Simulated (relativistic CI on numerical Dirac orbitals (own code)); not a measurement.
# Level scheme of Lr34+

Method of calculation: Dirac-Coulomb-Breit CI, KLI orbitals optimised for each configuration, model QED, unscaled Slater integrals (own radial code, finite nucleus).

CI space (outside the closed core [Kr] 4d10 4f14): 5s2 5p6 5d, 5s2 5p6 5f, 5s2 5p5 5d2, 5s2 5p6 5g, 5s2 5p6 6s, 5s2 5p5 5d 5f, 5s 5p6 5d2, 5s2 5p6 6p, 5s2 5p5 5d 5g, 5s 5p6 5d 5f, 5s2 5p6 6d, 5s2 5p5 5d 6s, 5p6 5d3, 5p5 5d4, 5p5 5d3 5f. Double excitations out of closed p, d and f shells are left out; levels of such configurations are missing from the list, as are those of other unlisted configurations, and high levels can miss mixing partners. These lack a partner that the ground configuration has and come out too high: 5s2 5p5 5d 5g, 5s2 5p5 5d 6s.

The lowest level is 5s2 5p6 5d 2D_3/2, with 100 % of that term; Hund's rules for 5s2 5p6 5d give 2D with J = 3/2, in agreement.

```csv
No.,Configuration,Term,J,E (cm⁻¹),%,Next component (%),Lifetime (s),jj configuration (%)
1,5s2 5p6 5d,2D,3/2,0,100,,,5d3/2 (100)
2,5s2 5p6 5d,2D,5/2,197479,100,,1.21e-05,5d5/2 (100)
3,5s2 5p5 5d2,4D°,3/2,1076539,40,25 4F°,3.21e-10,5p3/2^3 5d3/2^2 (99)
4,5s2 5p5 5d2,4D°,1/2,1083467,83,15 2P°,8.36e-11,5p3/2^3 5d3/2^2 (93)
5,5s2 5p5 5d2,4F°,5/2,1099147,35,23 2D°,1.16e-10,5p3/2^3 5d3/2^2 (97)
6,5s2 5p5 5d2,2G°,7/2,1108597,34,30 4G°,1.01e-08,5p3/2^3 5d3/2^2 (99)
7,5s2 5p5 5d2,2P°,3/2,1156165,31,23 4P°,8.47e-10,5p3/2^3 5d3/2^2 (96)
8,5s2 5p5 5d2,4D°,5/2,1256184,47,24 4P°,2.96e-09,5p3/2^3 5d3/2 5d5/2 (99)
9,5s2 5p5 5d2,4G°,9/2,1275785,69,18 2G°,1.14e-05,5p3/2^3 5d3/2 5d5/2 (100)
10,5s2 5p5 5d2,4F°,7/2,1279725,40,37 4D°,1.03e-10,5p3/2^3 5d3/2 5d5/2 (97)
11,5s2 5p5 5d2,4D°,3/2,1292791,44,35 2D°,6.02e-11,5p3/2^3 5d3/2 5d5/2 (96)
12,5s2 5p5 5d2,4P°,5/2,1294849,37,37 2F°,1.29e-10,5p3/2^3 5d3/2 5d5/2 (98)
13,5s2 5p5 5d2,2H°,11/2,1302153,68,31 4G°,3.22e-03,5p3/2^3 5d3/2 5d5/2 (98)
14,5s2 5p5 5d2,2G°,7/2,1307805,45,31 2F°,8.23e-09,5p3/2^3 5d3/2 5d5/2 (99)
15,5s2 5p5 5d2,2S°,1/2,1319827,33,31 4P°,1.78e-08,5p3/2^3 5d3/2 5d5/2 (99)
16,5s2 5p5 5d2,2F°,7/2,1335036,33,28 2G°,6.41e-10,5p3/2^3 5d3/2 5d5/2 (98)
17,5s2 5p5 5d2,4D°,5/2,1338480,44,41 2D°,1.79e-10,5p3/2^3 5d3/2 5d5/2 (99)
18,5s2 5p5 5d2,4S°,3/2,1345834,34,30 2D°,4.47e-10,5p3/2^3 5d3/2 5d5/2 (98)
19,5s2 5p5 5d2,2G°,9/2,1351926,63,19 2H°,1.21e-04,5p3/2^3 5d3/2 5d5/2 (99)
20,5s2 5p5 5d2,2F°,5/2,1400996,67,20 5s2 5p6 5f 2F°,2.01e-12,5p3/2^3 5d3/2 5d5/2 (74)
21,5s2 5p5 5d2,2D°,3/2,1434171,43,28 4F°,8.04e-13,5p3/2^3 5d3/2 5d5/2 (95)
22,5s2 5p5 5d2,4G°,11/2,1472780,68,31 2H°,7.35e-06,5p3/2^3 5d5/2^2 (98)
23,5s2 5p5 5d2,2P°,1/2,1474034,75,18 4D°,6.74e-13,5p3/2^3 5d3/2 5d5/2 (87)
24,5s2 5p5 5d2,2D°,5/2,1489041,53,19 2F°,4.95e-09,5p3/2^3 5d5/2^2 (99)
25,5s2 5p5 5d2,2F°,7/2,1493752,46,36 4D°,2.73e-11,5p3/2^3 5d5/2^2 (89)
26,5s2 5p5 5d2,4F°,9/2,1502940,47,44 2G°,5.54e-06,5p3/2^3 5d5/2^2 (98)
27,5s2 5p5 5d2,2P°,1/2,1528157,57,29 2S°,1.03e-11,5p3/2^3 5d5/2^2 (94)
28,5s2 5p5 5d2,2F°,7/2,1563476,41,27 4D°,1.55e-11,5p3/2^3 5d5/2^2 (84)
29,5s2 5p5 5d2,2P°,3/2,1585540,59,22 2D°,1.28e-07,5p3/2^3 5d5/2^2 (99)
30,5s2 5p5 5d2,2D°,5/2,1652880,41,29 5s2 5p6 5f 2F°,4.25e-13,5p3/2^3 5d5/2^2 (49)
31,5s2 5p5 5d2,2P°,3/2,1654691,52,16 2D°,7.44e-13,5p3/2^3 5d5/2^2 (94)
32,5s2 5p6 5f,2F°,5/2,1689789,50,17 5s2 5p5 5d2 2F°,4.50e-13,5f5/2 (50)
33,5s2 5p6 5f,2F°,7/2,1712172,73,11 5s2 5p5 5d2 2G°,6.37e-13,5f7/2 (73)
34,5s2 5p6 6s,2S,1/2,1997272,100,,2.51e-09,6s (100)
35,5s2 5p5 5d2,4G°,5/2,2263249,48,41 2F°,6.90e-13,5p1/2 5p3/2^4 5d3/2^2 (98)
36,5s2 5p6 6p,2P°,1/2,2342588,78,12 5s2 5p5 5d2 2P°,4.83e-12,6p1/2 (78)
37,5s2 5p5 5d2,2P°,1/2,2375792,42,26 4D°,1.95e-13,5p1/2 5p3/2^4 5d3/2^2 (76)
38,5s2 5p5 5d2,2D°,3/2,2399186,58,26 4F°,1.50e-13,5p1/2 5p3/2^4 5d3/2^2 (95)
39,5s2 5p5 5d2,4G°,7/2,2436288,48,23 2G°,1.50e-10,5p1/2 5p3/2^4 5d3/2 5d5/2 (100)
40,5s2 5p5 5d2,2D°,5/2,2442057,27,21 4F°,8.97e-12,5p1/2 5p3/2^4 5d3/2 5d5/2 (99)
41,5s2 5p5 5d2,4D°,3/2,2453561,42,26 2D°,6.17e-12,5p1/2 5p3/2^4 5d3/2 5d5/2 (97)
42,5s2 5p5 5d2,4P°,1/2,2457067,47,27 4D°,2.24e-09,5p1/2 5p3/2^4 5d3/2 5d5/2 (100)
43,5s2 5p5 5d2,2H°,9/2,2470115,52,33 2G°,3.12e-08,5p1/2 5p3/2^4 5d3/2 5d5/2 (99)
44,5s2 5p5 5d2,2D°,5/2,2560725,41,22 4D°,2.11e-13,5p1/2 5p3/2^4 5d3/2 5d5/2 (98)
45,5s2 5p5 5d2,2F°,7/2,2570924,55,19 2G°,2.24e-13,5p1/2 5p3/2^4 5d3/2 5d5/2 (94)
46,5s2 5p5 5d2,2P°,3/2,2578649,47,18 4D°,2.32e-13,5p1/2 5p3/2^4 5d3/2 5d5/2 (98)
47,5s2 5p5 5d 5f,4G,5/2,2616779,88,9 2F,1.72e-11,5p3/2^3 5d3/2 5f5/2 (98)
48,5s2 5p5 5d2,2F°,7/2,2642794,32,32 4D°,5.40e-12,5p1/2 5p3/2^4 5d5/2^2 (95)
49,5s2 5p5 5d 5f,4G,7/2,2659010,52,28 4H,1.01e-11,5p3/2^3 5d3/2 5f5/2 (86)
50,5s2 5p5 5d2,2G°,9/2,2661496,42,21 4G°,3.01e-08,5p1/2 5p3/2^4 5d5/2^2 (99)
51,5s2 5p5 5d2,2P°,3/2,2663749,31,26 2D°,6.49e-11,5p1/2 5p3/2^4 5d5/2^2 (99)
52,5s2 5p5 5d 5f,2I,11/2,2667707,44,35 4I,1.92e-11,5p3/2^3 5d3/2 5f5/2 (100)
53,5s2 5p5 5d 5f,4F,3/2,2671342,45,23 2D,1.65e-12,5p3/2^3 5d3/2 5f5/2 (92)
54,5s2 5p5 5d2,2F°,5/2,2675919,38,33 2D°,1.56e-09,5p1/2 5p3/2^4 5d5/2^2 (100)
55,5s2 5p5 5d 5f,4F,5/2,2684588,31,28 2D,1.70e-12,5p3/2^3 5d3/2 5f5/2 (85)
56,5s2 5p5 5d 5f,4H,9/2,2685724,34,26 2H,2.31e-11,5p3/2^3 5d3/2 5f5/2 (98)
57,5s2 5p5 5d 5f,4D,1/2,2685866,68,28 2P,1.16e-12,5p3/2^3 5d3/2 5f5/2 (96)
58,5s2 5p5 5d 5f,4F,3/2,2707727,53,29 4D,7.99e-13,5p3/2^3 5d3/2 5f5/2 (80)
59,5s2 5p5 5d 5f,2F,7/2,2708338,28,26 4G,1.24e-12,5p3/2^3 5d3/2 5f5/2 (95)
60,5s2 5p5 5d 5f,4F,5/2,2718105,43,15 4G,7.01e-13,5p3/2^3 5d3/2 5f5/2 (75)
61,5s2 5p5 5d 5f,4D,7/2,2725320,24,22 2F,1.36e-12,5p3/2^3 5d3/2 5f7/2 (90)
62,5s2 5p5 5d2,2P°,1/2,2727368,77,16 4D°,4.26e-11,5p1/2 5p3/2^4 5d5/2^2 (99)
63,5s2 5p5 5d 5f,4P,1/2,2731450,53,22 2S,1.52e-12,5p3/2^3 5d3/2 5f5/2 (73)
64,5s2 5p5 5d 5f,4G,9/2,2739101,47,27 4F,1.32e-12,5p3/2^3 5d3/2 5f7/2 (82)
65,5s2 5p5 5d 5f,2H,11/2,2744261,40,33 4G,1.47e-12,5p3/2^3 5d3/2 5f7/2 (93)
66,5s2 5p5 5d 5f,4I,13/2,2745407,62,29 2I,3.95e-12,5p3/2^3 5d3/2 5f7/2 (82)
67,5s2 5p5 5d 5f,2G,7/2,2756541,32,19 4F,1.04e-12,5p3/2^3 5d3/2 5f7/2 (71)
68,5s2 5p5 5d 5f,2H,9/2,2761388,33,23 4G,1.46e-12,5p3/2^3 5d3/2 5f7/2 (69)
69,5s2 5p5 5d 5f,2F,5/2,2762992,34,23 2D,1.19e-12,5p3/2^3 5d3/2 5f7/2 (74)
70,5s2 5p5 5d 5f,2H,9/2,2767665,44,32 2G,6.77e-13,5p3/2^3 5d3/2 5f5/2 (60)
```

Energies count from the lowest computed level; ° marks odd parity; lifetimes are radiative, by E1, M1, E2, M2, E3 decay to levels of this space only. Filled j subshells are mostly left out of the jj labels.

The mean weight of the leading LS term, summed over parents, in these 70 levels is 50 %, and that of the leading jj configuration (from the same eigenvectors) 91 %, so jj coupling describes them better and the LS labels are nominal.

At this charge energies of transitions that change n are usually good to better than 1 %, and those within a shell (Δn = 0) to a few per cent.

LS names give the leading component of a level, which can be under half, so a name can repeat, a term be missing and a line seem to break the LS rules.

The calculation behind this took 1.7 s of wall time on one thread of Arm Neoverse V2. The host was shared, so the time is rough.
